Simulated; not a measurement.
Lr69+, configuration [Ar] 3d10 4s2 4p4. All-electron calculation, Dirac Kohn-Sham, exchange-only PBE, spin-unpolarised, spherical densities, finite nucleus; open shells fill j = l - 1/2 first; Fermi nuclear charge, rms radius 5.95 fm (estimated from 0.836 A^(1/3) + 0.57 fm). Program: a radial shooting solver on a logarithmic mesh with Libxc functionals.

Normalised radial functions P(r) = r R(r) (large component), r in bohr:

```
   r/bohr * 4s1/2 (the largest magnitude, 2.41, reaches the edge; | marks zero)
0.0006953                             |   *
 0.000784                             |    *
0.0008839                             |    *
0.0009966                             |    *
 0.001115                             |     *
 0.001257                             |     *
 0.001417                             |     *
 0.001598                             |      *
 0.001787                             |      *
 0.002015                             |      *
 0.002272                             |       *
 0.002562                             |       *
 0.002865                             |       *
  0.00323                             |       *
 0.003642                             |       *
 0.004107                             |       *
 0.004593                             |       *
 0.005179                             |       *
 0.005839                             |      *
 0.006584                             |      *
 0.007423                             |     *
 0.008303                             |    *
 0.009362                             |   *
  0.01056                             | *
   0.0119                             |*
  0.01331                            *|
  0.01501                          *  |
  0.01692                        *    |
  0.01908                      *      |
  0.02134                    *        |
  0.02406                  *          |
  0.02713                 *           |
  0.03059                 *           |
  0.03421                  *          |
  0.03858                   *         |
  0.04349                      *      |
  0.04904                          *  |
  0.05485                             |*
  0.06185                             |     *
  0.06973                             |          *
  0.07862                             |              *
  0.08864                             |                *
  0.09915                             |                *
   0.1118                             |             *
    0.126                             |       *
   0.1421                             *
    0.159                     *       |
   0.1792            *                |
   0.2021     *                       |
   0.2278  *                          |
   0.2548  *                          |
   0.2873     *                       |
    0.324          *                  |
   0.3653                *            |
   0.4086                     *       |
   0.4606                        *    |
   0.5194                           * |
   0.5856                            *|
    0.655                             *
   0.7385                             *
   0.8327                             *
```

4s1/2: eigenvalue -5893.8 eV, 3 radial nodes at r = 0.0124, 0.0531, 0.142 bohr, <r> = 0.242 bohr, 90 % of the charge inside 0.345 bohr.

Cost: the calculation behind this took 0.07 s of wall time on one thread (processor not recorded).
